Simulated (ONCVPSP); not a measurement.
**Before and after: ONCV potential for Po**

- Element: polonium (Po)
- Generator: ONCVPSP 4.0.1
- Type: optimised norm-conserving Vanderbilt (ONCV)
- Functional: PBE
- Relativity: scalar-relativistic
- Frozen core: [Xe] 4f14 5d10
- Valence charge: 6
- Reference configuration: 6s2 6p4
- Partial waves: 6s: rc 1.90 bohr, ncon 4, nbas 9, qcut 2.7 1/bohr, local; 6p: rc 2.00 bohr, ncon 4, nbas 8, qcut 4 1/bohr, 2 projectors, debl 2.2 Ha
- Local potential: the s channel
- Core correction: none

Change: p: qcut 5.3.

Cutoffs: the cutoffs (Ha) at which the residual kinetic energy of the hardest occupied pseudo-wave falls to 1 and 0.1 mHa per electron; they do not see the model core or the augmentation charge, which bear on the density cutoff. Errors are all-electron minus pseudo energies relative to the spin-unpolarised reference configuration.

Problem. How do hardness, ghosts and transferability respond?

Solution. The potential gets neither clearly harder nor softer (56 Ha and 67 Ha → 56 Ha and 67 Ha); a bound ghost appears in p, which as a rule spoils a file; the number of tests with a reliable result goes from 4 to 3; of the 3 tests that both files solve, the error grows in 3 and shrinks in 0 by more than 15 % and 0.3 meV (median size 6.2 → 8.2 meV).

| quantity | base | changed |
| --- | --- | --- |
| cutoff, loose | 56 Ha | 56 Ha |
| cutoff, tight | 67 Ha | 67 Ha |
| loose cutoff by channel | s 56 Ha, p 6.4 Ha | s 56 Ha, p 6.4 Ha |
| bound ghosts | none | p |
| GHOST(+) flags under 300 eV | none | none |
| tests with a reliable result | 4 of 4 | 3 of 4 |
| error for 6s2 6p3, meV [ΔE 9.21 eV] | -6.2 | -8.2 |
| error for 6s2 6p2, meV [ΔE 26.21 eV] | -21 | -30 |
| error for 6s2 6p3.5, meV [ΔE 3.69 eV] | -2.1 | -2.5 |
| s: phases at 1.93 bohr within 0.05 rad from the reference energy up to (Ha; the scan ends near 5) | 1.0 | 1.0 |
| p: phases at 2.03 bohr within 0.05 rad from the reference energy up to (Ha; the scan ends near 5) | 4.1 | 4.9 |

 A true bound ghost makes a file unfit for plane-wave use even where its test errors are small: the radial tests pick states by their node count and pass the ghost by.

The phases are scanned on a grid, which can step over a narrow ghost, so a range of agreement may be shorter than given.

Cost: of two timed runs behind this, the shorter took 2.9 s of wall time and the longer 3 s, on one thread (processor not recorded).
